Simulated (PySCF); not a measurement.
The PySCF input:
```python
from pyscf import gto, scf, dft

mol = gto.M(
    atom='''
Si   -0.00000000   -0.00000000   -0.54858264
O     0.00000000    0.00000000    0.96001962
''',
    basis='def2-svp',
    verbose=4,
)

mf = dft.RKS(mol)
mf.xc = 'pw91,pw91'
mf.kernel()
```

Question: Estimate the HOMO-LUMO gap that PW91/def2-SVP run with PySCF returns for this input.

Answer: 4.75 eV

Question: What HOMO energy does PW91/def2-SVP give?

Answer: -7.31 eV

Question: What Mulliken (on the basis functions themselves) charges in atom order does PW91/def2-SVP give?

Answer: Si1 0.33, O2 -0.33

Question: Give the number of basis functions at the level PW91/def2-SVP.

Answer: 32

Question: What is the computed nuclear repulsion energy (PW91/def2-SVP)?

Answer: 39.2866 Eh

Question: Predict the dipole moment from PW91/def2-SVP.

Answer: 2.34 D
